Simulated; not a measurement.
Starting geometry of a relaxation: H6O2Si2 (intended: SMILES O[SiH2][SiH2]O), torsions set: O1-Si2-Si3-O4 = -60 deg, H5-O1-Si2-Si3 = -60 deg, Si2-Si3-O4-H10 = -60 deg.

```xyz
10

O      0.6898     1.8099    -0.9794
Si    -0.3754     0.4645    -0.9923
Si    -0.2083    -0.6388     0.9433
O      1.4038    -1.1891     1.1521
H      0.3871     2.3610    -0.2142
H     -0.0191    -0.4354    -2.0995
H     -1.7573     0.9351    -1.1676
H     -1.1249    -1.7887     0.9331
H     -0.5643     0.2627     2.0489
H      1.5685    -1.7812     0.3756
```
Charge 0, spin multiplicity 1.

Method: PBE/def2-TZVP, restricted as run.

After 9 energy evaluations the energy has fallen by 6.80 kcal/mol and the intended bonds are there. The end point (C2): minimum. The set torsions now read -57, -51, -51°.

Final geometry:
```xyz
10

O      0.5997     1.8583    -1.1106
Si    -0.4179     0.5316    -1.0248
Si    -0.2113    -0.7180     0.9732
O      1.3360    -1.2847     1.2692
H      0.5877     2.4548    -0.3467
H     -0.0468    -0.2995    -2.2126
H     -1.8633     0.9253    -1.1701
H     -1.2156    -1.8377     0.9178
H     -0.5322     0.1278     2.1652
H      1.7636    -1.7578     0.5394
```

Bonds are judged by distance (1.2 times the sum of covalent radii, 1.32 for bridging hydrogen, 1.5 where pieces are held stiffly; atoms across a flat four-ring of two O, N, S or halogen bridges, and doubly bridged s-block atoms, are not joined).
